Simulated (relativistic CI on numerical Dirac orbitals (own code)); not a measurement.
# Line list: Electric-dipole lines, Bk²⁸⁺

Method of calculation: Dirac-Coulomb-Breit CI, separate exchange-only KLI orbitals for each configuration, model QED (radiative potential, 1s self-energy scaled to tabulated hydrogen-like ionisation energies), unscaled Slater integrals (own radial code, finite nucleus).

CI space (outside the closed core [Kr] 4d10 4f14): 5s2 5p6 5d, 5s2 5p6 5f, 5s2 5p5 5d2, 5s2 5p6 6s, 5s2 5p6 5g, 5s 5p6 5d2, 5s2 5p5 5d 5f, 5s2 5p6 6p, 5s2 5p5 5d 5g, 5s 5p6 5d 5f, 5s2 5p6 6d, 5s2 5p5 5d 6s, 5p6 5d3, 5p5 5d4, 5p5 5d3 5f. Double excitations out of closed p, d and f shells are left out; levels of such configurations are missing from the list, as are those of other unlisted configurations, and high levels can miss mixing partners. These lack a partner that the ground configuration has and come out too high: 5s2 5p5 5d 5g, 5s2 5p5 5d 6s.

```
λ vac (Å)                      Lower                        Upper   A (s⁻¹)        gf  Branching (%)
   40.827      5s2 5p6 5d 2D_3/2 [1]  5s2 5p5 5d 6s 2F°_5/2 [113]  1.21e+12  1.81e+00           99.9
   41.130      5s2 5p6 5d 2D_5/2 [2]  5s2 5p5 5d 6s 2F°_7/2 [138]  1.16e+12  2.34e+00          100.0
   54.445      5s2 5p6 5d 2D_3/2 [1]     5s2 5p5 5d2 2D°_3/2 [42]  3.00e+12  5.34e+00           99.9
   54.748      5s2 5p6 5d 2D_5/2 [2]     5s2 5p5 5d2 2F°_7/2 [47]  1.04e+12  3.76e+00          100.0
   54.887      5s2 5p6 5d 2D_3/2 [1]     5s2 5p5 5d2 2D°_3/2 [40]  1.27e+12  2.30e+00           98.0
   55.161      5s2 5p6 5d 2D_5/2 [2]     5s2 5p5 5d2 2P°_3/2 [46]  2.65e+12  4.84e+00           99.8
   55.413      5s2 5p6 5d 2D_3/2 [1]     5s2 5p5 5d2 2P°_1/2 [37]  3.03e+12  2.79e+00           99.9
   55.533      5s2 5p6 5d 2D_5/2 [2]     5s2 5p5 5d2 2F°_7/2 [45]  1.96e+12  7.25e+00          100.0
   55.588      5s2 5p6 5d 2D_5/2 [2]     5s2 5p5 5d2 2D°_5/2 [44]  3.11e+12  8.63e+00          100.0
   57.645    5s2 5p6 5f 2F°_5/2 [32]   5s2 5p5 5d 5f 2G_7/2 [172]  1.96e+12  7.83e+00           54.9
   58.554      5s2 5p6 5d 2D_3/2 [1]     5s2 5p5 5d2 4G°_5/2 [35]  1.12e+12  3.44e+00           99.9
   65.298    5s2 5p5 5d2 4D°_3/2 [3]      5s 5p6 5d2 4F_3/2 [112]  1.21e+12  3.09e+00           38.4
   65.442    5s2 5p5 5d2 4D°_1/2 [4]      5s 5p6 5d2 4F_3/2 [112]  1.10e+12  2.83e+00           35.0
   66.012    5s2 5p5 5d2 4F°_5/2 [5]      5s 5p6 5d2 4F_5/2 [115]  8.09e+11  3.17e+00           34.1
   66.432    5s2 5p5 5d2 2G°_7/2 [6]      5s 5p6 5d2 4F_5/2 [115]  9.36e+11  3.72e+00           39.4
   66.435  5s2 5p5 5d2 2H°_11/2 [13]      5s 5p6 5d2 2G_9/2 [144]  7.20e+11  4.77e+00           29.4
   67.158    5s2 5p5 5d2 4G°_9/2 [9]      5s 5p6 5d2 4F_7/2 [133]  7.38e+11  3.99e+00           32.3
   70.402  5s2 5p5 5d2 2H°_11/2 [13]  5s2 5p5 5d 5f 2I_13/2 [126]  4.94e+11  5.14e+00           26.9
   70.951   5s2 5p5 5d2 2G°_9/2 [19]  5s2 5p5 5d 5f 2H_11/2 [132]  6.63e+11  6.00e+00           34.4
   72.036      5s2 5p6 5d 2D_3/2 [1]      5s2 5p6 5f 2F°_5/2 [32]  1.46e+12  6.80e+00           85.9
   72.670    5s2 5p5 5d2 4F°_5/2 [5]    5s2 5p5 5d 5f 4G_7/2 [73]  1.11e+12  7.00e+00           77.3
   72.678    5s2 5p5 5d2 2G°_7/2 [6]    5s2 5p5 5d 5f 2G_9/2 [75]  8.09e+11  6.41e+00           71.6
   73.208   5s2 5p5 5d2 2H°_9/2 [43]  5s2 5p5 5d 5f 2H_11/2 [190]  1.30e+12  1.25e+01           85.3
   73.294    5s2 5p5 5d2 2G°_7/2 [6]    5s2 5p5 5d 5f 2G_9/2 [71]  5.48e+11  4.42e+00           66.3
   73.832  5s2 5p5 5d2 2H°_11/2 [13]  5s2 5p5 5d 5f 4H_13/2 [104]  1.02e+12  1.17e+01           85.5
   73.913    5s2 5p5 5d2 4G°_9/2 [9]   5s2 5p5 5d 5f 4H_11/2 [96]  7.55e+11  7.42e+00           86.6
   73.964   5s2 5p5 5d2 2G°_7/2 [14]   5s2 5p5 5d 5f 2G_9/2 [106]  8.60e+11  7.06e+00           66.5
   74.120    5s2 5p5 5d2 2P°_3/2 [7]    5s2 5p5 5d 5f 2F_5/2 [79]  6.00e+11  2.96e+00           65.5
   74.215   5s2 5p5 5d2 2G°_9/2 [19]  5s2 5p5 5d 5f 4G_11/2 [119]  1.01e+12  9.98e+00           68.7
   74.223      5s2 5p6 5d 2D_3/2 [1]     5s2 5p5 5d2 2D°_5/2 [31]  4.12e+11  2.04e+00           29.4
   74.395    5s2 5p5 5d2 4D°_3/2 [3]    5s2 5p5 5d 5f 4F_5/2 [62]  7.76e+11  3.86e+00           86.0
   75.178   5s2 5p5 5d2 2F°_7/2 [16]   5s2 5p5 5d 5f 2G_9/2 [107]  6.17e+11  5.22e+00           56.6
   75.496   5s2 5p5 5d2 4D°_7/2 [10]    5s2 5p5 5d 5f 4G_9/2 [88]  4.07e+11  3.48e+00           55.1
   75.874   5s2 5p5 5d2 2G°_9/2 [25]  5s2 5p5 5d 5f 2H_11/2 [132]  1.14e+12  1.18e+01           59.3
   76.253  5s2 5p5 5d2 4G°_11/2 [21]  5s2 5p5 5d 5f 2I_13/2 [126]  1.34e+12  1.63e+01           73.1
   76.640   5s2 5p5 5d2 2G°_9/2 [48]  5s2 5p5 5d 5f 2I_11/2 [199]  1.34e+12  1.42e+01           74.5
   77.037   5s2 5p5 5d2 2F°_7/2 [45]   5s2 5p5 5d 5f 4F_9/2 [195]  1.43e+12  1.27e+01           67.8
   78.895      5s2 5p6 5d 2D_5/2 [2]      5s2 5p6 5f 2F°_7/2 [33]  1.05e+12  7.81e+00          100.0
   79.862    5s2 5p6 5f 2F°_5/2 [32]   5s2 5p5 5d 5f 2G_7/2 [154]  1.30e+12  9.91e+00           44.7
   81.147    5s2 5p5 5d2 4G°_9/2 [9]   5s2 5p5 5d 5f 2H_11/2 [67]  3.37e+11  4.00e+00           71.8
   82.196      5s2 5p6 5d 2D_5/2 [2]     5s2 5p5 5d2 2D°_5/2 [31]  9.91e+11  6.02e+00           70.6
   82.669      5s2 5p6 5d 2D_5/2 [2]     5s2 5p5 5d2 2P°_3/2 [30]  8.88e+11  3.64e+00           99.8
   83.359    5s2 5p6 5f 2F°_7/2 [33]      5s2 5p6 5g 2G_9/2 [149]  1.45e+12  1.51e+01           87.1
   84.288      5s2 5p6 5d 2D_3/2 [1]     5s2 5p5 5d2 2D°_3/2 [22]  7.86e+11  3.35e+00           99.7
   86.430      5s2 5p6 5d 2D_3/2 [1]     5s2 5p5 5d2 2F°_5/2 [20]  2.95e+11  1.98e+00          100.0
```

Terms are leading LS components. Brackets give the number of a level in order of energy, since labels repeat. The list gives strong lines, with weight on those to low levels, without lines whose two gauges differ by over a factor of 2.5, among the lowest 200 of 1745 levels, so that lines to higher ones, which can be the strongest, are missing. Levels whose partners in the same complex of configurations lie outside the list can be far off, and so can their lines. Rates are taken at the computed energies, electric ones in the length gauge.

At this charge energies of transitions that change n are usually good to better than 1 %, and those within a shell (Δn = 0) to a few per cent.

LS names give the leading component of a level, which can be under half, so a name can repeat, a term be missing and a line seem to break the LS rules.

Run time: the calculation behind this took 2 s (wall time) on one thread of Arm Neoverse V2. The host was shared, so the time is rough.
